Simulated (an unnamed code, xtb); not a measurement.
C2H4ClMg: where a starting geometry ends

The starting geometry of this gas-phase doublet was built from a drawn formula by distance geometry and a force field; its bonds are those of `[MgH][CH]CCl`.

```xyz
8

C    -0.5250    1.3701    0.5370
C    -1.0230    0.6703    1.7425
Cl   -1.8740   -0.8356    1.3177
Mg    0.8818    0.0552   -0.4620
H     2.0253   -1.0597   -1.2545
H    -0.0111    2.3463    0.7811
H    -1.8120    1.3478    2.2971
H    -0.2655    0.4431    2.4482
```

**Question.** Predict what becomes of its bonds when it is optimised with r2SCAN-D4/def2-SVP.

**Answer.** A new bond forms, giving a structure with Cl3 bridging C2 and Mg4, given below by its coordinates. Contacts that close: Cl3–Mg4 (3.40 → 2.65 Å).

The energy falls by 0.90 eV over 11 steps:

```json
{"step": "1", "E − E(last) (eV)": "0.895"}
{"step": "2", "E − E(last) (eV)": "0.417"}
{"step": "3", "E − E(last) (eV)": "0.227"}
{"step": "4", "E − E(last) (eV)": "0.132"}
{"step": "5", "E − E(last) (eV)": "0.062"}
{"step": "7", "E − E(last) (eV)": "0.002"}
{"step": "8", "E − E(last) (eV)": "0.000"}
{"step": "9", "E − E(last) (eV)": "0.000"}
{"step": "10", "E − E(last) (eV)": "0.000"}
{"step": "11", "E − E(last) (eV)": "0.000"}
```

Final geometry (Å):

```xyz
8

C    -0.0039    1.4102    0.8483
C    -0.9972    0.7994    1.7390
Cl   -1.1290   -1.0566    1.2966
Mg    0.6927   -0.1344   -0.3965
H     1.4980   -1.0738   -1.5687
H     0.1251    2.4863    1.0457
H    -2.0425    1.1408    1.6276
H    -0.7467    0.7656    2.8150
```

From the same start GFN2-xTB reaches the same bonding as this run.

The end wasn't checked by frequencies. Open shells are spin-unrestricted. Run with the unnamed code, 61 s on 2 threads of Arm Neoverse V1, with other jobs on the host.
